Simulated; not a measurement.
## Molecular dynamics of H$_{6}$O$_{3}$SSi

input.yaml

```yaml
crystal:
  periodic: [false, false, false]
  atoms:
    - { symbol: Si, position_ang: [0.051, -0.4075, 0.179] }
    - { symbol: H, position_ang: [1.3695, 0.8924, -0.1432] }
    - { symbol: O, position_ang: [0.533, -0.4305, 1.7236] }
    - { symbol: O, position_ang: [-1.3359, -1.2581, 0.1991] }
    - { symbol: O, position_ang: [0.8408, -1.0693, -1.066] }
    - { symbol: H, position_ang: [0.8056, 1.6743, -0.3082] }
    - { symbol: S, position_ang: [-0.9852, 1.8381, -0.3185] }
    - { symbol: H, position_ang: [1.3163, 0.0344, 2.0051] }
    - { symbol: H, position_ang: [-2.0038, -1.0855, 0.8602] }
    - { symbol: H, position_ang: [0.4217, -1.8085, -1.5059] }
    - { symbol: H, position_ang: [-1.013, 1.6203, -1.6252] }
magnetization:
  spin_polarized: true
basis:
  gaussian: { orbitals: "6-31G" }
hamiltonian:
  xc: pbe
  dispersion: d4
md:
  timestep: 0.5
  n_steps: 150
  ensemble: nve
  temperature: 600.0
  initial_velocities: maxwell_boltzmann
  seed: 608500
```

Command:

```bash
$ dft run input.yaml --threads 1 --pin off --max-ram 2048MiB --backend cpu --events-out ev --progress --plain --runs-dir out
```

It starts from a rough guess of a transition structure, not a stationary point.

Output, in part (warnings, step lines):

```
md step     0: t =     0.00 fs  T =   600.0 K  F+E_penalty+E_count = -24932.07840266 eV  E_kin = 0.698004 eV  conserved = -24931.38039867 eV  (27 SCF iters)
[... lines left out ...]
Error: SIGTERM received: run cancelled behind 1067 evaluations of the mean field
```

The steps, from the saved trajectory:

```json
{"time (fs)": "0.0", "T (K)": "600", "potential energy less start (eV)": "0.000", "conserved less start (meV/atom)": "0.00"}
{"time (fs)": "2.0", "T (K)": "639", "potential energy less start (eV)": "-0.046", "conserved less start (meV/atom)": "0.02"}
{"time (fs)": "4.0", "T (K)": "916", "potential energy less start (eV)": "-0.369", "conserved less start (meV/atom)": "-0.09"}
{"time (fs)": "6.0", "T (K)": "1168", "potential energy less start (eV)": "-0.663", "conserved less start (meV/atom)": "-0.15"}
{"time (fs)": "8.0", "T (K)": "1512", "potential energy less start (eV)": "-1.062", "conserved less start (meV/atom)": "-0.09"}
{"time (fs)": "10.0", "T (K)": "1813", "potential energy less start (eV)": "-1.413", "conserved less start (meV/atom)": "-0.12"}
{"time (fs)": "12.0", "T (K)": "1998", "potential energy less start (eV)": "-1.628", "conserved less start (meV/atom)": "-0.19"}
{"time (fs)": "14.0", "T (K)": "2108", "potential energy less start (eV)": "-1.757", "conserved less start (meV/atom)": "-0.25"}
{"time (fs)": "16.0", "T (K)": "2045", "potential energy less start (eV)": "-1.679", "conserved less start (meV/atom)": "0.23"}
{"time (fs)": "18.0", "T (K)": "2121", "potential energy less start (eV)": "-1.775", "conserved less start (meV/atom)": "-0.48"}
{"time (fs)": "20.0", "T (K)": "1800", "potential energy less start (eV)": "-1.394", "conserved less start (meV/atom)": "0.19"}
{"time (fs)": "22.0", "T (K)": "1896", "potential energy less start (eV)": "-1.512", "conserved less start (meV/atom)": "-0.37"}
{"time (fs)": "24.0", "T (K)": "1704", "potential energy less start (eV)": "-1.280", "conserved less start (meV/atom)": "0.37"}
{"time (fs)": "26.0", "T (K)": "1877", "potential energy less start (eV)": "-1.490", "conserved less start (meV/atom)": "-0.41"}
{"time (fs)": "28.0", "T (K)": "1750", "potential energy less start (eV)": "-1.336", "conserved less start (meV/atom)": "0.13"}
{"time (fs)": "30.0", "T (K)": "2013", "potential energy less start (eV)": "-1.647", "conserved less start (meV/atom)": "-0.35"}
{"time (fs)": "32.0", "T (K)": "2044", "potential energy less start (eV)": "-1.678", "conserved less start (meV/atom)": "0.20"}
{"time (fs)": "34.0", "T (K)": "2158", "potential energy less start (eV)": "-1.815", "conserved less start (meV/atom)": "-0.25"}
{"time (fs)": "36.0", "T (K)": "2162", "potential energy less start (eV)": "-1.817", "conserved less start (meV/atom)": "0.01"}
{"time (fs)": "38.0", "T (K)": "2315", "potential energy less start (eV)": "-2.000", "conserved less start (meV/atom)": "-0.40"}
{"time (fs)": "40.0", "T (K)": "2191", "potential energy less start (eV)": "-1.849", "conserved less start (meV/atom)": "0.17"}
{"time (fs)": "42.0", "T (K)": "2205", "potential energy less start (eV)": "-1.870", "conserved less start (meV/atom)": "-0.25"}
{"time (fs)": "44.0", "T (K)": "2072", "potential energy less start (eV)": "-1.711", "conserved less start (meV/atom)": "0.11"}
{"time (fs)": "46.0", "T (K)": "2263", "potential energy less start (eV)": "-1.941", "conserved less start (meV/atom)": "-0.59"}
{"time (fs)": "48.0", "T (K)": "2011", "potential energy less start (eV)": "-1.638", "conserved less start (meV/atom)": "0.30"}
{"time (fs)": "50.0", "T (K)": "2067", "potential energy less start (eV)": "-1.711", "conserved less start (meV/atom)": "-0.35"}
{"time (fs)": "52.0", "T (K)": "1856", "potential energy less start (eV)": "-1.459", "conserved less start (meV/atom)": "0.15"}
{"time (fs)": "54.0", "T (K)": "2014", "potential energy less start (eV)": "-1.651", "conserved less start (meV/atom)": "-0.52"}
{"time (fs)": "56.0", "T (K)": "1898", "potential energy less start (eV)": "-1.508", "conserved less start (meV/atom)": "0.10"}
{"time (fs)": "58.0", "T (K)": "2038", "potential energy less start (eV)": "-1.676", "conserved less start (meV/atom)": "-0.30"}
{"time (fs)": "60.0", "T (K)": "1953", "potential energy less start (eV)": "-1.573", "conserved less start (meV/atom)": "0.05"}
{"time (fs)": "62.0", "T (K)": "2037", "potential energy less start (eV)": "-1.676", "conserved less start (meV/atom)": "-0.39"}
{"time (fs)": "64.0", "T (K)": "2046", "potential energy less start (eV)": "-1.685", "conserved less start (meV/atom)": "-0.21"}
{"time (fs)": "66.0", "T (K)": "2030", "potential energy less start (eV)": "-1.664", "conserved less start (meV/atom)": "-0.05"}
```

The calculation hadn't finished when its time ran out. The conserved energy stayed within 0.63 meV per atom of its start (net change -0.032 meV per atom), so the integration is sound. The system heated up, since it started high on the potential surface and ran downhill. The run was cut off by its time limit. A run of 0.067 ps of so small a system gives no equilibrium averages. The orbitals stay closed-shell, which can raise the energy where a bond breaks towards radicals; this wasn't checked here. Limits of this set-up: no polarisation functions.

The step under study would form Si1–S7, H2–H6 and break Si1–H2, H6–S7. These pairs go: Si1–S7 2.52 → 2.08 Å, H2–H6 0.98 → 0.85 Å, Si1–H2 1.88 → 8.32 Å, H6–S7 1.80 → 9.19 Å. In the last frame they stand as after the step (other bonds may differ from the relaxed reactants and products). It ends as H2 + H4O3SSi. Pairs count as bonded within 1.25 times the sum of covalent radii (0.12 Å more for H–H).

Last frame:

```xyz
11
Properties=species:S:1:pos:R:3
Si -0.381 -0.360 0.146
H 7.309 2.814 -0.015
O 0.764 -0.084 1.497
O -1.747 -1.534 0.207
O 0.967 -0.921 -0.903
H 8.101 3.109 -0.107
S -0.968 1.601 -0.246
H 1.332 -0.859 1.613
H -2.633 -1.087 0.253
H 1.101 -1.233 -1.780
H -1.960 1.325 -1.169
```

Time of the run: 24 min on 1 CPU thread of a shared host.
